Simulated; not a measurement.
**Molecular dynamics of ClH$_{5}$OSi$_{2}$**

Input file:

```yaml
crystal:
  periodic: [false, false, false]
  atoms:
    - { symbol: Si, position_ang: [-0.152927, -0.136011, -0.162702] }
    - { symbol: O, position_ang: [-0.938663, 0.450726, 1.24055] }
    - { symbol: Si, position_ang: [-1.357586, -0.306826, 2.764933] }
    - { symbol: H, position_ang: [-2.675678, -1.094684, 2.317023] }
    - { symbol: H, position_ang: [-0.549388, -1.287439, 3.333167] }
    - { symbol: H, position_ang: [-1.562368, 0.831974, 3.774501] }
    - { symbol: Cl, position_ang: [1.765578, -0.719445, 0.295648] }
    - { symbol: H, position_ang: [0.074811, 1.009949, -1.060401] }
    - { symbol: H, position_ang: [-1.014551, -1.138742, -0.727654] }
basis:
  gaussian: { orbitals: def2-SVP }
hamiltonian:
  xc: pbe
  dispersion: d4
md:
  timestep: 0.5
  n_steps: 150
  ensemble: nve
  temperature: 500.0
  initial_velocities: maxwell_boltzmann
  seed: 621378
```

Run as:

```bash
$ dft run input.yaml --threads 1 --pin off --max-ram 2048MiB --backend cpu --events-out ev --progress --plain --runs-dir out
```

It goes on from the last frame of an earlier run, with new velocities.

Output, in part (step lines, the closing report, with atoms numbered from 0):

```
md step     0: t =     0.00 fs  T =   500.0 K  F+E_penalty+E_count = -30382.81118638 eV  E_kin = 0.452410 eV  conserved = -30382.35877638 eV  (25 SCF iters)
[... lines left out ...]
Total energy: -30382.99900526 eV, -1116.5546191069 hartree
Atom 0 at    -0.147091    -0.145634    -0.022082 Å, force     0.275965    -2.159015    -1.159747 eV/Å
Atom 1 at    -0.717107     0.310126     1.413032 Å, force    -1.041622     0.679786     1.584469 eV/Å
Atom 2 at    -1.610945    -0.232027     2.748558 Å, force     0.971943    -0.170377     0.693396 eV/Å
Atom 3 at    -2.973482    -0.859871     2.506471 Å, force     0.219405     0.334808    -0.286793 eV/Å
Atom 4 at    -0.729741    -1.338470     3.351100 Å, force    -0.411543     0.365879    -0.012511 eV/Å
Atom 5 at    -1.698911     0.966536     3.701714 Å, force    -0.115421    -0.470904    -0.366005 eV/Å
Atom 6 at     1.891873    -0.701343     0.104176 Å, force    -0.501447     0.650992    -0.149087 eV/Å
Atom 7 at    -0.621435     0.836897    -1.027261 Å, force     0.526010     0.368851    -0.240849 eV/Å
Atom 8 at    -0.765257    -1.504980    -0.360968 Å, force     0.076711     0.399979    -0.062873 eV/Å
Dipole moment:    -0.348275     0.080824     0.054713 e Å
```

The steps, from the saved trajectory:

```csv
time (fs),T (K),potential energy less start (eV),conserved less start (meV/atom)
0,500,0.000,0.00
2.5,737,-0.216,-0.21
5,791,-0.265,-0.24
7.5,509,-0.009,-0.03
10,541,-0.038,-0.07
12.5,740,-0.220,-0.31
15,495,0.005,-0.03
17.5,523,-0.022,-0.14
20,614,-0.106,-0.25
22.5,357,0.129,-0.06
25,342,0.143,-0.01
27.5,674,-0.159,-0.24
30,679,-0.163,-0.16
32.5,638,-0.125,-0.03
35,842,-0.312,-0.26
37.5,661,-0.147,-0.14
40,426,0.067,-0.01
42.5,512,-0.012,-0.18
45,434,0.058,-0.21
47.5,229,0.246,0.07
50,565,-0.061,-0.25
52.5,651,-0.138,-0.18
55,562,-0.056,-0.02
57.5,769,-0.245,-0.16
60,850,-0.319,-0.29
62.5,504,-0.003,-0.01
65,490,0.008,-0.14
67.5,528,-0.028,-0.22
70,314,0.168,-0.03
72.5,410,0.081,-0.06
75,705,-0.188,-0.27
```

The run went to its last step. The conserved energy stayed within 0.31 meV per atom of its start (net change -0.27 meV per atom), so the integration is sound. A run of 0.075 ps of so small a system gives no equilibrium averages.

The same pairs are bonded in the first frame and the last. Pairs count as bonded within 1.25 times the sum of covalent radii (0.12 Å more for H–H).

Last frame:

```xyz
9
Properties=species:S:1:pos:R:3
Si -0.147 -0.146 -0.022
O -0.717 0.310 1.413
Si -1.611 -0.232 2.749
H -2.974 -0.860 2.506
H -0.730 -1.339 3.351
H -1.699 0.967 3.702
Cl 1.892 -0.701 0.104
H -0.621 0.837 -1.027
H -0.765 -1.505 -0.361
```

Time of the run: 2.9 min on 1 thread of AMD EPYC 9R45 96-Core Processor (Zen 5), on a shared host, peak memory 0.14 GiB.
